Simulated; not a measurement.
The structure below was handed to an optimiser as a first guess. H6S2Si2 (intended: SMILES S[SiH2][SiH2]S), positions of S1 and Si2 exchanged.

```xyz
10

S      0.8501    -0.5228     0.7402
Si     2.4649     0.4421    -0.2929
Si    -0.9497    -0.5714    -0.5804
S     -1.5082     1.4360    -1.0946
H      1.7416     1.6437    -0.4078
H      0.5347     0.2269     1.9651
H      1.2397    -1.8972     1.0880
H     -2.0597    -1.2234     0.1298
H     -0.6368    -1.3228    -1.8048
H     -1.6766     1.7890     0.2572
```
Charge 0, spin multiplicity 1.

Question: Describe the outcome of relaxing it with PBE0/def2-TZVP, restricted as run.

Answer: After 82 energy evaluations the energy has fallen by 431.8 kJ/mol and it rearranges. Against the start: No longer counted as bonds: S1–Si3 (2.23 → 3.38 Å). Newly counted as bonds: Si2–Si3 (3.57 → 2.37 Å). The end point (C1): minimum.

Final geometry:
```xyz
10

S      1.6557    -0.7276     1.6995
Si     1.6439     0.5752    -0.2529
Si    -0.6257     0.0289    -0.6782
S     -1.6002     1.8149    -1.3823
H      1.2438     1.7148     0.6722
H      1.9798    -1.9445     1.2276
H      0.3878    -1.1106     1.9912
H     -1.3254    -0.5111     0.5412
H     -0.8154    -1.0201    -1.7223
H     -2.5443     1.1800    -2.0963
```

Another start of this set ends 197.1 kJ/mol lower at this level (the intended structure, SMILES S[SiH2][SiH2]S; C1). On the way the run lingered on a plateau 298.2 kJ/mol above its end. Bonds are judged by distance (1.2 times the sum of covalent radii, 1.32 for bridging hydrogen, 1.5 where pieces are held stiffly; atoms across a flat four-ring of two O, N, S or halogen bridges, and doubly bridged s-block atoms, are not joined).
